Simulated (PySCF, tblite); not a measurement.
Isomers of C6H9N3, one GFN2-xTB conformer each. Single-point energies are computed at PBE0/pcSseg-1 (PySCF, gas phase, no added dispersion term), electronic only.

Question: Rank them by PBE0/pcSseg-1 energy, lowest first (kcal/mol).
A. `[CH2:1]=[CH:2][CH2:3][n:4]1[cH:5][n:6][n:7][c:8]1[CH3:9]` with C1–C2–C3–N4 125°, C2–C3–N4–C5 99°
B. `[CH2:1]=[CH:2][c:3]1[c:4]([CH3:5])[n:6][n:7][n:8]1[CH3:9]` with C1–C2–C3–C4 3°

Answer: A (0.0), B (4.3).

GFN2-xTB itself gives, in the same order: 0.0, 6.7. Both levels put the same isomer lowest.

Which frontier levels, dipoles and rotational constants go with these structures?

```
        SMILES  HOMO (eV, PBE0/pcSseg-1)  LUMO (eV)  dipole (D)      A, B, C (MHz)
  C=CCn1cnnc1C                     -7.00      -0.46        6.30  3156, 1254, 987.3
C=Cc1c(C)nnn1C                     -6.64      -1.12        4.31   2229, 1782, 1003
```

What happens when harmonic zero-point energies from GFN2-xTB frequencies are added?

```
        SMILES  ZPE (kcal/mol)  electronic (kcal/mol)  with ZPE (kcal/mol)
  C=CCn1cnnc1C            90.7                    0.0                  0.0
C=Cc1c(C)nnn1C            90.5                    4.3                  4.1
```

The zero-point energies span 0.2 kcal/mol. The order is unchanged.

Wall time of the runs with 18 atoms in the input, where recorded: PBE0/pcSseg-1 NMR shielding in PySCF (2 runs), 26 to 53 s each. They ran on one thread of Arm Neoverse N1 (where recorded). The times give a sense of scale. Some hosts were shared, so the times are rough.
